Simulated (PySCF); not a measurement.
**LrOF at several levels of theory**

Computed with PySCF 2.14.0 (density fitting, no spin-orbit coupling) at the geometry relaxed with PBE0:

```xyz
3
LrOF (singlet)
Lr   -0.0021    0.0000   -0.3368
O     1.4645    0.0000    0.7789
F    -1.6139    0.0000    0.8495
```

| level | basis | state | HOMO (eV) | gap (eV) | charge on Lr1 (e) | population of f-type functions on Lr1 (core shells left out) | dipole about the centre of mass (D) | largest force component (eV/Å) |
| --- | --- | --- | --- | --- | --- | --- | --- | --- |
| PBE0 | Lr Stuttgart RSC 1997 with ECP60, O def2-SVP, F def2-SVP | singlet | -6.86 | 3.76 | 0.86 | 14.12 | 7.62 | 0.01 |
| wB97X | the same | singlet | -9.12 | 7.92 | 0.86 | 14.12 | 8.14 | 0.24 |
| PBE0 | Lr Stuttgart RSC 1997 with ECP60, O def2-TZVP, F def2-TZVP | singlet | -6.84 | 3.74 | 1.24 | 14.04 | 7.64 | 0.03 |

Charges are Mulliken's, which hang on the basis. The relaxation used the grid (50, 194), these runs (75, 302) or, all-electron (x2c bases, spin-free X2C Hamiltonian), (99, 590).

Question: What does CAM-B3LYP with Lr Stuttgart RSC 1997 with ECP60, O def2-SVP, F def2-SVP give here?

Answer: state singlet, HOMO (eV) -8.24, gap (eV) 5.80, charge on Lr1 (e) 0.81, population of f-type functions on Lr1 (core shells left out) 14.13, dipole about the centre of mass (D) 7.83, largest force component (eV/Å) 0.06. Time: 8.8 s on 2 threads of Arm Neoverse V1, with other jobs on the host, from an already converged density.

In the first row's basis the gap widens with exact exchange: 3.8 eV for PBE0 (a fixed share); 5.8 to 7.9 eV for CAM-B3LYP, wB97X (rising or full at long range).

No other spin state of this charge was computed.
